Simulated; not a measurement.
All-electron atom: Cn I in [Rn] 5f14 6d10 7s1 7p1 (a chosen configuration; the ground configuration is not known).

Calculated with a radial shooting solver on a logarithmic mesh with Libxc functionals: Dirac Kohn-Sham, BLYP, spin-unpolarised, spherical densities, finite nucleus; open shells are shared between the two j in proportion to 2j + 1; Fermi nuclear charge, rms radius 6.07 fm (estimated from 0.836 A^(1/3) + 0.57 fm).

Energy parts (Ry):
| part | energy |
|---|---|
| total | -94714.9759 |
| kinetic | 135162.1399 |
| electron-nucleus | -262257.5408 |
| Hartree | 33790.3055 |
| exchange-correlation | -1409.8806 |

Orbitals (lengths in bohr, moments of r in powers of bohr):
| orbital | occ. | eigenvalue (Ry) | <r> | <r^4> | small-component weight |
|---|---|---|---|---|---|
| 1s1/2 | 2 | -14064.01 | 0.009826 | 6.254e-08 | 2.06e-01 |
| 2s1/2 | 2 | -2856.773 | 0.04027 | 7.490e-06 | 5.08e-02 |
| 2p1/2 | 2 | -2786.301 | 0.03121 | 3.884e-06 | 5.16e-02 |
| 2p3/2 | 4 | -1989.367 | 0.04461 | 0.00001172 | 3.89e-02 |
| 3s1/2 | 2 | -764.7295 | 0.1068 | 0.0002703 | 1.79e-02 |
| 3p1/2 | 2 | -729.4527 | 0.09861 | 0.0002171 | 1.80e-02 |
| 3p3/2 | 4 | -536.9033 | 0.1225 | 0.0004808 | 1.42e-02 |
| 3d3/2 | 4 | -480.7506 | 0.1044 | 0.0002890 | 1.41e-02 |
| 3d5/2 | 6 | -447.8407 | 0.1109 | 0.0003532 | 1.33e-02 |
| 4s1/2 | 2 | -217.9237 | 0.2292 | 0.005083 | 6.96e-03 |
| 4p1/2 | 2 | -200.5147 | 0.2245 | 0.004879 | 6.89e-03 |
| 4p3/2 | 4 | -145.7095 | 0.2681 | 0.009657 | 5.44e-03 |
| 4d3/2 | 4 | -118.4271 | 0.2595 | 0.009144 | 5.20e-03 |
| 4d5/2 | 6 | -109.5740 | 0.2711 | 0.01077 | 4.91e-03 |
| 4f5/2 | 6 | -73.76575 | 0.2503 | 0.008820 | 4.55e-03 |
| 4f7/2 | 8 | -71.16311 | 0.2557 | 0.009516 | 4.43e-03 |
| 5s1/2 | 2 | -56.22404 | 0.4538 | 0.07384 | 2.63e-03 |
| 5p1/2 | 2 | -48.42022 | 0.4609 | 0.08042 | 2.53e-03 |
| 5p3/2 | 4 | -32.74731 | 0.5466 | 0.1583 | 1.94e-03 |
| 5d3/2 | 4 | -21.33248 | 0.5783 | 0.2102 | 1.69e-03 |
| 5d5/2 | 6 | -19.11428 | 0.6040 | 0.2502 | 1.58e-03 |
| 5f5/2 | 6 | -5.68521 | 0.7032 | 0.5546 | 1.14e-03 |
| 5f7/2 | 8 | -5.22092 | 0.7203 | 0.6143 | 1.09e-03 |
| 6s1/2 | 2 | -10.05499 | 0.9308 | 1.308 | 7.76e-04 |
| 6p1/2 | 2 | -7.25298 | 0.9938 | 1.755 | 6.81e-04 |
| 6p3/2 | 4 | -4.02939 | 1.231 | 4.238 | 4.50e-04 |
| 6d3/2 | 4 | -0.90750 | 1.648 | 17.55 | 2.50e-04 |
| 6d5/2 | 6 | -0.66876 | 1.795 | 26.29 | 2.11e-04 |
| 7s1/2 | 1 | -0.81762 | 2.417 | 69.16 | 1.11e-04 |
| 7p1/2 | 0.333333 | -0.30738 | 3.164 | 243.8 | 6.13e-05 |
| 7p3/2 | 0.666667 | -0.11978 | 4.737 | 1352 | 2.42e-05 |

The highest occupied level is 7p3/2 at -1.630 eV. Summed over all electrons, <r^2> = 91.78 bohr^2, which gives a Langevin (diamagnetic) susceptibility term of -72.7 x 10^-6 cm^3/mol.

Timing: the calculation behind this needed 0.23 s of wall time on one thread (processor not recorded).
